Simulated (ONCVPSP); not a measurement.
## Reading a pseudo-wave (actinium)

Columns: radius, all-electron u(r) and pseudo u(r) of the 6d shell (level -2.63 eV) of actinium in the configuration [Xe] 4f14 5d10 6s2 6p6 6d1 7s1.75 7p0.25; LDA (Perdew-Wang 92), scalar-relativistic, ONCV scheme, ONCVPSP 4.0.1.

| r (bohr) | all-electron | pseudo |
| --- | --- | --- |
| 0.200 | 0.0802 | 0.0013 |
| 0.400 | 0.0580 | 0.0104 |
| 0.600 | -0.1988 | 0.0334 |
| 0.800 | -0.2500 | 0.0734 |
| 1.000 | -0.1410 | 0.1305 |
| 1.200 | 0.0249 | 0.2013 |
| 1.400 | 0.1880 | 0.2800 |
| 1.600 | 0.3238 | 0.3594 |
| 1.800 | 0.4265 | 0.4325 |
| 2.000 | 0.4981 | 0.4935 |
| 2.200 | 0.5436 | 0.5388 |
| 2.400 | 0.5684 | 0.5675 |
| 2.600 | 0.5776 | 0.5803 |
| 2.800 | 0.5753 | 0.5797 |
| 3.000 | 0.5646 | 0.5687 |
| 3.200 | 0.5482 | 0.5508 |
| 3.400 | 0.5278 | 0.5290 |
| 3.600 | 0.5050 | 0.5053 |
| 3.800 | 0.4806 | 0.4806 |
| 4.000 | 0.4555 | 0.4555 |
| 4.200 | 0.4302 | 0.4302 |
| 4.400 | 0.4050 | 0.4050 |
| 4.600 | 0.3803 | 0.3803 |
| 4.800 | 0.3563 | 0.3563 |
| 5.000 | 0.3332 | 0.3331 |
| 5.200 | 0.3109 | 0.3109 |

(1) How many radial nodes do the two functions have?

(2) At about which radius was the pseudo-wave matched?

(3) Is the pseudo-wave norm-conserving?

Results:

(1) The all-electron 6d function has n − l − 1 = 3 (the table is too coarse to show those close to the nucleus); the pseudo-wave has 0, since the states of the same l below it are removed with the core.

(2) 4.00 bohr. The columns agree to 0.0005 from 3.60 bohr on; several derivatives are matched, so the curves merge somewhat inside the radius.

(3) Yes: the ONCV scheme keeps the norm inside the radius equal to the all-electron one, which fixes the energy derivative of the logarithmic derivative at the level.

The ONCVPSP run behind this took 12 s (wall time) on one thread (processor not recorded).
